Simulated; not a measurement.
Gas-phase electronic energies from the program, PBE0-D4/def2-TZVP geometries. CCSD(T)/CBS adds triple-zeta CCSD(T) − MP2 to the extrapolated MP2 energy (def2 sets, frozen cores). For Ge, Se outer-core shells are correlated without core-valence functions, which leaves a few kJ/mol of doubt a bond. Scalar relativity is left out up to krypton. One conformer a species, not always the lowest.

`[CH3][Ge]([OH])([OH])[Cl]` + `COC(F)[SeH]` → `C[O][Ge]([CH3])([OH])[Cl]` + `OC(F)[SeH]`  (redistribution)

```csv
level,ΔE (kJ/mol)
MP2/def2-TZVPP,3.9
SCS-MP2/def2-QZVPP,4.4
```

**Question.** What does CCSD(T)/CBS give? (Best estimate.)

**Answer.** The calculation gave: +3.3 kJ/mol. The listed levels differ from it by 0.6, 1.1 kJ/mol.

Largest T1 diagnostic among the species: 0.011.

CCSD(T)/CBS has its own doubt, a few kJ/mol and more with outer-core shells, so smaller differences from it don't rank the levels.

Wall-clock times of runs on species here: CCSD(T)/def2-TZVPP single point (4 runs), 9 s to 5.4 min each. They ran on 2 to 4 threads of various AMD EPYC and Arm Neoverse processors (where recorded), plus one NVIDIA H100 GPU for one of the runs. Some shared hosts and GPUs; development build.
